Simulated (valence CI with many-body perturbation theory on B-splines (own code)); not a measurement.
**Which ion has this spectrum?**

A relativistic CI+MBPT calculation for an atom or ion with 14 electrons gives these levels (eV):

```csv
J,Parity,E,g
0,even,0.0,
1,even,920.6,1.48
2,even,931.8,1.15
2,odd,1156.1,1.49
1,odd,1187.3,1.04
2,odd,1202.7,0.75
1,odd,1265.4,0.90
2,odd,1429.4,1.27
3,odd,1432.1,1.09
1,even,1444.1,0.46
2,even,1454.0,1.10
3,even,1664.9,1.32
2,even,1683.2,1.03
2,even,1862.4,1.31
```

The energies are calculated, and their last digits are not significant.

(1) Which is it?
A. Fr73+
B. Np79+
C. Th76+
D. Pa77+

Results:

(1) C. Th76+, ground level (3s^2 3p1/2^2) J=0.

Timing: the run behind this took 3.4 min of wall time on one thread of Arm Neoverse V1. The host was shared with other jobs.
